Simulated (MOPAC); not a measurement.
Input file for MOPAC: PM6 on BClH2 (SMILES BCl), a point of a bond scan (R = 1.304 Å).

```
PM6 1SCF PRECISE CHARGE=0 THREADS=1
BClH2

B     -0.01674942 1    -0.39900588 1    -1.11834023 1
H     -1.17048779 1    -0.49910084 1    -1.71753687 1
H      1.01635248 1    -0.68323555 1    -1.62530308 1
Cl     0.00782336 1     0.18636860 1     0.52235698 1
```

Program output:

```
*******************************************************************************
 **                                                                           **
 **                              MOPAC v23.2.5                                **
 **                                                                           **
 *******************************************************************************
 ** MOPAC's Digital Object Identifier: https://doi.org/10.5281/zenodo.6511958 **
 **                                                                           **
 ** Please cite the open-source release paper for use of this MOPAC version:  **
 ** J. E. Moussa and J. J. P. Stewart (2026)                                  **
 ** MOPAC: An open-source semiempirical molecular orbital program             **
 ** J. Open Source Softw., 11(119), 8025, https://doi.org/10.21105/joss.08025 **
 *******************************************************************************

                              PM6 CALCULATION RESULTS

 *******************************************************************************
 *  PM6        - The PM6 Hamiltonian to be used
 *
 *
 *
 *                 CHARGE ON SYSTEM = 0
 *
 *
 *
 *  PRECISE    - TIGHTER CRITERIA TO BE USED
 *  1SCF       - DO 1 SCF AND THEN STOP
 *  THREADS=1  - MULTI-THREADING NOT USED
 *  T=         - A TIME OF 172800.0 SECONDS REQUESTED
 *  DUMP=N     - RESTART FILE WRITTEN EVERY 7200.0 SECONDS REQUESTED
 *******************************************************************************
PM6 1SCF PRECISE CHARGE=0 THREADS=1
 BClH2

   ATOM   CHEMICAL          X               Y               Z
  NUMBER   SYMBOL      (ANGSTROMS)     (ANGSTROMS)     (ANGSTROMS)

     1       B         -0.01674942  *  -0.39900588  *  -1.11834023  *
     2       H         -1.17048779  *  -0.49910084  *  -1.71753687  *
     3       H          1.01635248  *  -0.68323555  *  -1.62530308  *
     4      Cl          0.00782336  *   0.18636860  *   0.52235698  *



          CARTESIAN COORDINATES

    NO.       ATOM           X           Y           Z

     1         B         -0.0167     -0.3990     -1.1183
     2         H         -1.1705     -0.4991     -1.7175
     3         H          1.0164     -0.6832     -1.6253
     4        Cl          0.0078      0.1864      0.5224

 General Reference for PM6:
 "Optimization of Parameters for Semiempirical Methods V: Modification of NDDO Approximations
 and Application to 70 Elements", J. J. P. Stewart, J. Mol. Mod., 13, 1173-1213 (2007)
 URL: https://link.springer.com/article/10.1007/s00894-007-0233-4

           Empirical Formula: H2 B Cl  =     4 atoms



      MOLECULAR POINT GROUP   :   C2v


      RHF CALCULATION, NO. OF DOUBLY OCCUPIED LEVELS = 6


 -------------------------------------------------------------------------------
 PM6 1SCF PRECISE CHARGE=0 THREADS=1
 BClH2



     1SCF WAS SPECIFIED, SO BFGS WAS NOT USED
     SCF FIELD WAS ACHIEVED


                              PM6 CALCULATION
                                                       MOPAC v23.2.5 Linux




          FINAL HEAT OF FORMATION =         -8.97210 KCAL/MOL =     -37.53927 KJ/MOL


          COSMO AREA              =         77.93 SQUARE ANGSTROMS
          COSMO VOLUME            =         60.30 CUBIC ANGSTROMS

          IONIZATION POTENTIAL    =         10.476187 EV
          HOMO LUMO ENERGIES (EV) =        -10.476 -0.448
          NO. OF FILLED LEVELS    =          6
          MOLECULAR WEIGHT        =         48.2788         POINT GROUP:  C2v

          MOLECULAR DIMENSIONS (Angstroms)

            Atom       Atom       Distance
           Cl     4    H     2     2.62210
            H     3    H     2     1.94879
            B     1   Cl     4     0.00000


          SCF CALCULATIONS        =          1





   ATOM   CHEMICAL          X               Y               Z
  NUMBER   SYMBOL      (ANGSTROMS)     (ANGSTROMS)     (ANGSTROMS)

     1       B         -0.01674942  *  -0.39900588  *  -1.11834023  *
     2       H         -1.17048779  *  -0.49910084  *  -1.71753687  *
     3       H          1.01635248  *  -0.68323555  *  -1.62530308  *
     4      Cl          0.00782336  *   0.18636860  *   0.52235698  *

                             CARTESIAN COORDINATES

   1    B       -0.016749420    -0.399005880    -1.118340230
   2    H       -1.170487790    -0.499100840    -1.717536870
   3    H        1.016352480    -0.683235550    -1.625303080
   4   Cl        0.007823360     0.186368600     0.522356980


           Empirical Formula: H2 B Cl  =     4 atoms



      MOLECULAR POINT GROUP   :   C2v


                  EIGENVALUES
 -26.37604 -18.05046 -13.47785 -13.15344 -12.06118 -10.47619  -0.44790   0.52625
   3.64654   5.23551  88.39303  88.46725  88.61464  88.97488  88.98960


              NET ATOMIC CHARGES AND DIPOLE CONTRIBUTIONS

  ATOM NO.   TYPE          CHARGE      No. of ELECS.   s-Pop       p-Pop       d-Pop
    1          B           0.049982        2.9500     1.17110     1.77892
    2          H           0.057268        0.9427     0.94273
    3          H           0.046618        0.9534     0.95338
    4         Cl          -0.153868        7.1539     1.99122     5.16024     0.00242
 DIPOLE           X         Y         Z       TOTAL
 POINT-CHG.    -0.104    -0.524    -1.491     1.584
 HYBRID         0.056     0.171     0.492     0.524
 SUM           -0.049    -0.353    -0.999     1.061


          ATOMIC ORBITAL ELECTRON POPULATIONS

     Atom    s        px        py        pz      x^2-y^2     xz        z^2       yz        xy
    1  B   1.17110   0.93333   0.22284   0.62276
    2  H   0.94273
    3  H   0.95338
    4 Cl   1.99122   1.98701   1.78639   1.38683   0.00003   0.00089   0.00090   0.00049   0.00011

 **********************
 *                    *
 * JOB ENDED NORMALLY *
 *                    *
 **********************




 == MOPAC DONE ==
```

The run finished.

Cost: around 0.04 core-seconds (rough).
